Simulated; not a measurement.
Valence configurations of U III (all share [Rn]). All-electron calculation, Dirac Kohn-Sham, BLYP, spin-unpolarised, spherical densities, finite nucleus; open shells fill j = l - 1/2 first; Fermi nuclear charge, rms radius 5.8571 fm. Program: a radial shooting solver on a logarithmic mesh with Libxc functionals. Energies are relative to 5f4; eigenvalues in eV.

valence,E (eV),e(5f5/2),e(6d3/2),e(7p1/2),e(7s1/2)
5f4,0.000,-13.303,-,-,-
5f3.5 6d0.5,0.207,-14.687,-13.842,-,-
5f3 7s1,0.499,-17.767,-,-,-15.680
5f3 6d1,0.859,-16.178,-14.399,-,-
5f2 6d1 7s1,3.838,-21.129,-16.687,-,-16.325
5f2 7s2,4.399,-22.916,-,-,-17.106
5f3 7p1,4.440,-18.623,-,-12.226,-
5f2.5 7p1.5,8.178,-21.539,-,-12.956,-
5f2 7s1 7p1,8.691,-23.759,-,-13.264,-17.589
5f2 7s0.5 7p1.5,10.861,-24.172,-,-13.466,-17.823

NIST lists [Rn] 5f4 as the ground configuration; this level of theory agrees among the configurations tried. The energies are those of spherical spin-averaged densities, not of single terms.

Time and hardware: 10 timed runs behind this needed 0.17 to 0.19 s of wall time each (median 0.18 s), on one thread (processor not recorded).
